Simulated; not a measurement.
# Molecular dynamics of BClFH2N

Input file:

```yaml
crystal:
  periodic: [false, false, false]
  atoms:
    - { symbol: B, position_ang: [0.021547, 0.014514, 0.060888] }
    - { symbol: "N", position_ang: [-0.006598, -0.000346, 1.458091] }
    - { symbol: H, position_ang: [-0.882762, -0.084829, 1.999093] }
    - { symbol: H, position_ang: [0.84134, 0.07186, 2.046262] }
    - { symbol: F, position_ang: [1.129044, 0.121374, -0.635075] }
    - { symbol: Cl, position_ang: [-1.570271, -0.122573, -0.809259] }
basis:
  gaussian: { orbitals: STO-3G }
hamiltonian:
  xc: cam_b3lyp
md:
  timestep: 0.25
  n_steps: 250
  ensemble: nvt_nose_hoover
  temperature: 1500.0
  initial_velocities: maxwell_boltzmann
  seed: 995802
```

Run as:

```bash
$ dft run input.yaml --threads 1 --pin off --max-ram 2048MiB --backend cpu --events-out ev --progress --plain --runs-dir out
```

It starts from a relaxed structure.

Output, in part (one step line in 9, the closing report, with atoms numbered from 0):

```
md step     0: t =     0.00 fs  T =  1500.0 K  F+E_penalty+E_count = -17235.78344753 eV  E_kin = 0.775560 eV  conserved = -17235.00788753 eV  (21 SCF iters)
md step     9: t =     2.25 fs  T =   877.7 K  F+E_penalty+E_count = -17235.45972749 eV  E_kin = 0.453801 eV  conserved = -17235.00595559 eV  (27 SCF iters)
md step    18: t =     4.50 fs  T =  1204.7 K  F+E_penalty+E_count = -17235.63006996 eV  E_kin = 0.622871 eV  conserved = -17235.00743162 eV  (26 SCF iters)
md step    27: t =     6.75 fs  T =   657.7 K  F+E_penalty+E_count = -17235.34512828 eV  E_kin = 0.340070 eV  conserved = -17235.00564001 eV  (26 SCF iters)
md step    36: t =     9.00 fs  T =  1000.7 K  F+E_penalty+E_count = -17235.52411630 eV  E_kin = 0.517413 eV  conserved = -17235.00775761 eV  (27 SCF iters)
md step    45: t =    11.25 fs  T =   407.6 K  F+E_penalty+E_count = -17235.21507205 eV  E_kin = 0.210758 eV  conserved = -17235.00594246 eV  (21 SCF iters)
md step    54: t =    13.50 fs  T =   757.0 K  F+E_penalty+E_count = -17235.39657444 eV  E_kin = 0.391375 eV  conserved = -17235.00743590 eV  (26 SCF iters)
md step    63: t =    15.75 fs  T =   201.3 K  F+E_penalty+E_count = -17235.10663176 eV  E_kin = 0.104058 eV  conserved = -17235.00563763 eV  (20 SCF iters)
md step    72: t =    18.00 fs  T =   592.2 K  F+E_penalty+E_count = -17235.31019856 eV  E_kin = 0.306180 eV  conserved = -17235.00775087 eV  (27 SCF iters)
md step    81: t =    20.25 fs  T =    99.9 K  F+E_penalty+E_count = -17235.05300175 eV  E_kin = 0.051634 eV  conserved = -17235.00588802 eV  (21 SCF iters)
md step    90: t =    22.50 fs  T =   671.1 K  F+E_penalty+E_count = -17235.34895160 eV  E_kin = 0.346967 eV  conserved = -17235.00734475 eV  (27 SCF iters)
md step    99: t =    24.75 fs  T =   459.1 K  F+E_penalty+E_count = -17235.23565322 eV  E_kin = 0.237351 eV  conserved = -17235.00568224 eV  (26 SCF iters)
md step   108: t =    27.00 fs  T =  1017.4 K  F+E_penalty+E_count = -17235.52411577 eV  E_kin = 0.526058 eV  conserved = -17235.00784408 eV  (26 SCF iters)
md step   117: t =    29.25 fs  T =   505.3 K  F+E_penalty+E_count = -17235.25456723 eV  E_kin = 0.261282 eV  conserved = -17235.00587491 eV  (26 SCF iters)
md step   126: t =    31.50 fs  T =  1057.0 K  F+E_penalty+E_count = -17235.53855596 eV  E_kin = 0.546489 eV  conserved = -17235.00743534 eV  (27 SCF iters)
md step   135: t =    33.75 fs  T =   774.2 K  F+E_penalty+E_count = -17235.38629711 eV  E_kin = 0.400306 eV  conserved = -17235.00553748 eV  (26 SCF iters)
md step   144: t =    36.00 fs  T =  1356.8 K  F+E_penalty+E_count = -17235.68515702 eV  E_kin = 0.701518 eV  conserved = -17235.00781012 eV  (26 SCF iters)
md step   153: t =    38.25 fs  T =   831.6 K  F+E_penalty+E_count = -17235.40667805 eV  E_kin = 0.429958 eV  conserved = -17235.00588073 eV  (26 SCF iters)
md step   162: t =    40.50 fs  T =  1290.0 K  F+E_penalty+E_count = -17235.64057664 eV  E_kin = 0.666982 eV  conserved = -17235.00752358 eV  (27 SCF iters)
md step   171: t =    42.75 fs  T =   694.4 K  F+E_penalty+E_count = -17235.32522738 eV  E_kin = 0.359019 eV  conserved = -17235.00547694 eV  (26 SCF iters)
md step   180: t =    45.00 fs  T =  1084.4 K  F+E_penalty+E_count = -17235.52471477 eV  E_kin = 0.560691 eV  conserved = -17235.00772688 eV  (26 SCF iters)
md step   189: t =    47.25 fs  T =   523.6 K  F+E_penalty+E_count = -17235.22845621 eV  E_kin = 0.270723 eV  conserved = -17235.00579818 eV  (20 SCF iters)
md step   198: t =    49.50 fs  T =  1021.1 K  F+E_penalty+E_count = -17235.48324967 eV  E_kin = 0.527934 eV  conserved = -17235.00747276 eV  (27 SCF iters)
md step   207: t =    51.75 fs  T =   509.3 K  F+E_penalty+E_count = -17235.21146267 eV  E_kin = 0.263344 eV  conserved = -17235.00544529 eV  (22 SCF iters)
md step   216: t =    54.00 fs  T =   952.2 K  F+E_penalty+E_count = -17235.43824854 eV  E_kin = 0.492331 eV  conserved = -17235.00779026 eV  (27 SCF iters)
md step   225: t =    56.25 fs  T =   315.1 K  F+E_penalty+E_count = -17235.10254018 eV  E_kin = 0.162927 eV  conserved = -17235.00571277 eV  (21 SCF iters)
md step   234: t =    58.50 fs  T =   893.3 K  F+E_penalty+E_count = -17235.39943249 eV  E_kin = 0.461856 eV  conserved = -17235.00739712 eV  (26 SCF iters)
md step   243: t =    60.75 fs  T =   555.2 K  F+E_penalty+E_count = -17235.21648689 eV  E_kin = 0.287039 eV  conserved = -17235.00540481 eV  (26 SCF iters)
md step   250: t =    62.50 fs  T =  1031.3 K  F+E_penalty+E_count = -17235.46064248 eV  E_kin = 0.533244 eV  conserved = -17235.00778587 eV  (22 SCF iters)
Total energy: -17235.46071734 eV, -633.3914987475 hartree
Atom 0 at     0.036520    -0.015579    -0.010764 Å, force    -0.227362     0.429708     0.627366 eV/Å
Atom 1 at     0.036159     0.022693     1.384182 Å, force    -1.087502    -0.319387    -0.414811 eV/Å
Atom 2 at    -0.761551    -0.142574     1.989709 Å, force    -1.022883    -0.071270     0.374842 eV/Å
Atom 3 at     0.884166     0.116702     1.921785 Å, force     1.389335     0.141377     0.583348 eV/Å
Atom 4 at     1.245662     0.135716    -0.523396 Å, force    -0.812909    -0.184150    -1.396821 eV/Å
Atom 5 at    -1.658893    -0.129819    -0.814251 Å, force     1.761320     0.003722     0.226076 eV/Å
Dipole moment:     0.424043    -0.011065     0.539780 e Å
```

All steps were run. The conserved energy stayed within 0.43 meV per atom of its start (net change 0.017 meV per atom), so the integration is sound. The mean temperature of the second half is 43 % below the set value. A run of 0.062 ps of so small a system gives no equilibrium averages. Limits of this set-up: minimal basis.

The same pairs are bonded in the first frame and the last. Pairs count as bonded within 1.25 times the sum of covalent radii (0.12 Å more for H–H).

Last frame:

```xyz
6
Properties=species:S:1:pos:R:3
B 0.036 -0.016 -0.011
N 0.036 0.023 1.384
H -0.762 -0.143 1.990
H 0.884 0.117 1.922
F 1.246 0.136 -0.523
Cl -1.659 -0.130 -0.814
```

The run took 3.8 min on 1 thread of Arm Neoverse V2, with other jobs on the host, peak memory 0.081 GiB.
